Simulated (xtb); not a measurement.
H₆AgN₂, charge +1, quintet, geometry from GFN2-xTB of the parent state (such geometries of metal compounds can be far from the true shape) (another spin typed on purpose, not shown lowest); GFN2-xTB in xtb.

Input for xtb:
```
$ xtb mol.xyz --gfn 2 --chrg 1 --uhf 4 --json

# file mol.xyz
9

Ag    -0.00000000    -0.00000000     0.00000000
N     -1.24067725    -0.67082294     1.77286030
H     -1.65718678     0.11188149     2.27566513
H     -0.69325101    -1.19150804     2.45706103
H     -2.01203145    -1.27912100     1.50100505
N      1.24067725     0.67082294    -1.77286030
H      0.99615131     1.60911881    -2.08706888
H      1.12783478     0.06007285    -2.58104964
H      2.23848315     0.68955590    -1.56561269
```

It wrote (shortened):

```
   ID    Z sym.   atoms
    1   47 Ag     1
    2    7 N      2, 6
    3    1 H      3-5, 7-9

           -------------------------------------------------
          |                Calculation Setup                |
           -------------------------------------------------

           -------------------------------------------------
          |                 G F N 2 - x T B                 |
           -------------------------------------------------

          ...................................................
          :                      SETUP                      :
          :.................................................:
          :  # basis functions                  24          :
          :  # atomic orbitals                  23          :
          :  # shells                           13          :
          :  # electrons                        26          :
          :  max. iterations                   250          :
          :  Hamiltonian                  GFN2-xTB          :
          :  restarted?                      false          :
          :  GBSA solvation                  false          :
          :  PC potential                    false          :
          :  electronic temp.          300.0000000     K    :
          :  accuracy                    1.0000000          :
          :  -> integral cutoff          0.2500000E+02      :
          :  -> integral neglect         0.1000000E-07      :
          :  -> SCF convergence          0.1000000E-05 Eh   :
          :  -> wf. convergence          0.1000000E-03 e    :
          :  Broyden damping             0.4000000          :
          :  net charge                          1          :
          :  unpaired electrons                  4          :
          ...................................................

 iter      E             dE          RMSdq      gap      omega  full diag
   1    -11.5770219 -0.115770E+02  0.106E+01    0.00       0.0  T
   2    -11.8881599 -0.311138E+00  0.115E+01    0.00       1.0  T
   3    -11.9363000 -0.481402E-01  0.848E+00    0.00       1.0  T
   4    -11.6925309  0.243769E+00  0.641E+00    0.00       1.0  T
   5    -11.9704622 -0.277931E+00  0.275E+00    0.00       1.0  T
   6    -11.9758536 -0.539142E-02  0.218E+00    0.00       1.0  T
   7    -11.9792696 -0.341597E-02  0.223E+00    0.00       1.0  T
   8    -11.9813755 -0.210596E-02  0.195E+00    0.00       1.0  T
   9    -12.0007944 -0.194189E-01  0.681E-01    0.00       1.0  T
  10    -11.9936857  0.710866E-02  0.121E+00    0.00       1.0  T
  11    -11.9963228 -0.263703E-02  0.103E+00    0.00       1.0  T
  12    -11.9976472 -0.132439E-02  0.924E-01    0.00       1.0  T
  13    -12.0017765 -0.412938E-02  0.607E-01    0.00       1.0  T
  14    -11.9260621  0.757144E-01  0.288E+00    0.00       1.0  T
  15    -12.0048279 -0.787657E-01  0.191E-01    0.00       1.0  T
  16    -11.9847031  0.201247E-01  0.146E+00    0.00       1.0  T
  17    -12.0048951 -0.201919E-01  0.156E-01    0.00       1.0  T
  18    -11.9956514  0.924370E-02  0.989E-01    0.00       1.0  T
  19    -12.0044447 -0.879335E-02  0.262E-01    0.00       1.0  T
  20    -12.0047674 -0.322678E-03  0.188E-01    0.00       1.0  T
  21    -12.0046747  0.926859E-04  0.213E-01    0.00       1.0  T
  22    -12.0049413 -0.266532E-03  0.132E-01    0.00       1.0  T
  23    -12.0050932 -0.151910E-03  0.415E-02    0.00       1.0  T
  24    -12.0051090 -0.158399E-04  0.780E-03    0.00       4.3  T
  25    -12.0051088  0.170734E-06  0.874E-03    0.00       3.8  T
  26    -12.0051069  0.191415E-05  0.165E-02    0.00       2.0  T
  27    -12.0051082 -0.125337E-05  0.120E-02    0.00       2.8  T
  28    -12.0051091 -0.948049E-06  0.670E-03    0.00       5.0  T
  29    -12.0051094 -0.299179E-06  0.372E-03    0.00       9.0  T
  30    -12.0051095 -0.125428E-06  0.919E-04    0.00      36.3  T
  31    -12.0051096 -0.804896E-08  0.971E-05    0.00     343.2  T

   *** convergence criteria satisfied after 31 iterations ***

         :::::::::::::::::::::::::::::::::::::::::::::::::::::
         ::                     SUMMARY                     ::
         :::::::::::::::::::::::::::::::::::::::::::::::::::::
         :: total energy             -11.897574202405 Eh    ::
         :: gradient norm              0.077307890496 Eh/a0 ::
         :: HOMO-LUMO gap              0.000000006003 eV    ::
         ::.................................................::
         :: SCC energy               -12.005109835505 Eh    ::
         :: -> isotropic ES            0.113204027364 Eh    ::
         :: -> anisotropic ES         -0.003495303516 Eh    ::
         :: -> anisotropic XC          0.005028378678 Eh    ::
         :: -> dispersion             -0.002601147202 Eh    ::
         :: repulsion energy           0.107535633101 Eh    ::
         :: add. restraining           0.000000000000 Eh    ::
         :: total charge               1.000000000001 e     ::
         :::::::::::::::::::::::::::::::::::::::::::::::::::::

           -------------------------------------------------
          |                Property Printout                |
           -------------------------------------------------

    * Orbital Energies and Occupations

         #    Occupation            Energy/Eh            Energy/eV
      -------------------------------------------------------------
         1        2.0000           -0.8455807             -23.0094
       ...           ...                  ...                  ...
         3        2.0000           -0.7452446             -20.2791
         4        2.0000           -0.7452445             -20.2791
         5        2.0000           -0.7415105             -20.1775
         6        2.0000           -0.7415104             -20.1775
         7        2.0000           -0.7284038             -19.8209
         8        1.8853           -0.6829668             -18.5845
         9        1.8853           -0.6829668             -18.5845
        10        1.8375           -0.6825832             -18.5740
        11        1.6959           -0.6818120             -18.5531
        12        1.6959           -0.6818120             -18.5531
        13        1.0000           -0.6694234             -18.2159
        14        1.0000           -0.4596307             -12.5072
        15        0.5000           -0.4054583             -11.0331 (HOMO)
        16        0.5000           -0.4054583             -11.0331 (LUMO)
        17                         -0.2871361              -7.8134
        18                         -0.1267245              -3.4483
        19                         -0.0287130              -0.7813
        20                         -0.0287128              -0.7813
        21                         -0.0220531              -0.6001
        22                         -0.0220528              -0.6001
        23                          0.3381484               9.2015
      -------------------------------------------------------------
                  HL-Gap            0.0000000 Eh            0.0000 eV
             Fermi-level           -0.5432418 Eh          -14.7824 eV

     #   Z          covCN         q      C6AA      α(0)
     1  47 Ag       1.356     0.014   260.032    33.348
     2   7 N        3.257    -0.273    27.041     7.723
     3   1 H        0.860     0.255     0.863     1.455
     4   1 H        0.860     0.255     0.863     1.455
     5   1 H        0.860     0.255     0.863     1.455
     6   7 N        3.257    -0.273    27.041     7.723
     7   1 H        0.860     0.255     0.863     1.455
     8   1 H        0.860     0.255     0.863     1.455
     9   1 H        0.860     0.255     0.863     1.455

 Mol. C6AA /au·bohr⁶  :       1015.073609
 Mol. C8AA /au·bohr⁸  :      47895.246534
 Mol. α(0) /au        :         57.525701

Wiberg/Mayer (AO) data.
largest (>0.10) Wiberg bond orders for each atom

 ---------------------------------------------------------------------------
     #   Z sym  total        # sym  WBO       # sym  WBO       # sym  WBO
 ---------------------------------------------------------------------------
     1  47 Ag   1.273 --     2 N    0.535     6 N    0.535
     2   7 N    3.266 --     4 H    0.894     3 H    0.894     5 H    0.894
                             1 Ag   0.535
     3   1 H    0.931 --     2 N    0.894
     4   1 H    0.931 --     2 N    0.894
     5   1 H    0.931 --     2 N    0.894
     6   7 N    3.266 --     9 H    0.894     8 H    0.894     7 H    0.894
                             1 Ag   0.535
     7   1 H    0.931 --     6 N    0.894
     8   1 H    0.931 --     6 N    0.894
     9   1 H    0.931 --     6 N    0.894
 ---------------------------------------------------------------------------

Topologies differ in total number of bonds
Writing topology from bond orders to xtbtopo.mol

molecular dipole:
                 x           y           z       tot (Debye)
 q only:       -0.000      -0.000       0.000
   full:       -0.000       0.000      -0.000       0.000
molecular quadrupole (traceless):
                xx          xy          yy          xz          yz          zz
 q only:       -1.311       6.360      -9.635     -16.809      -9.088      10.945
  q+dip:       -1.453       7.051     -10.681     -18.634     -10.075      12.134
   full:       -1.530       7.425     -11.248     -19.623     -10.610      12.778

           -------------------------------------------------
          | TOTAL ENERGY              -11.897574202405 Eh   |
          | GRADIENT NORM               0.077307890496 Eh/α |
          | HOMO-LUMO GAP               0.000000006003 eV   |
           -------------------------------------------------

normal termination of xtb
```
